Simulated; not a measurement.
Reactions of C₄H₈Si, SMILES `C#C[SiH2]CC`.

Calculated with an electronic-structure code (gas phase, PBE0-D4/def2-TZVP geometries, no zero-point term in ΔE). CCSD(T)/CBS is the MP2 limit (def2-TZVPP, def2-QZVPP) plus CCSD(T) − MP2 in def2-TZVPP, frozen cores. This one scheme is used for every species. One conformer a species, not always the lowest.

| reaction | HF/CBS(def2) (kcal/mol) |
| --- | --- |
| `C#C[SiH2]CC` + NH₃ → `C#C[SiH2]CN` + CH₄ | 7.9 |
| `C#C[SiH2]CC` + H₂S → `CC[SiH2]S` + `C#C` | -3.9 |
| `C#C[SiH2]CC` + PH₃ → `C#C[SiH2]P` + `CC` | -5.6 |
| `C#C[SiH2]CC` + `CCO` → `C#COCC` + `CC[SiH3]` | 27.2 |
| `C#C[SiH2]CC` + `BO` → `BOCC` + `C#C[SiH3]` | 13.2 |
| `C#C[SiH2]CC` + `O[SiH3]` → `CC[SiH2]O[SiH3]` + `C#C` | -20.7 |
| `C#C[SiH2]CC` + H₂O → `C#CO` + `CC[SiH3]` | 30.4 |
| `C#C[SiH2]CC` + `[SiH3]S` → `C#C[SiH2]S[SiH3]` + `CC` | -16.1 |
| `C#C[SiH2]CC` + CH₃SH → `CC[SiH2]SC` + `C#C` | -2.0 |

**Question.** Give the CCSD(T)/CBS values in the same order. (An estimate is asked.)

**Answer.** The calculation gave: 9.2, -4.6, -6.0, 29.8, 17.2, -17.0, 35.1, -17.0, -5.0 kcal/mol.

Largest T1 diagnostic: 0.014, for `BO`.

Wall-clock times of runs on species here: PBE0-D4/def2-TZVP vibrational analysis (18 runs), 0.8 s to 2.7 min each. They ran on 2 to 4 threads of various AMD EPYC, Arm Neoverse and Intel Xeon processors (where recorded). Some shared hosts; development build.
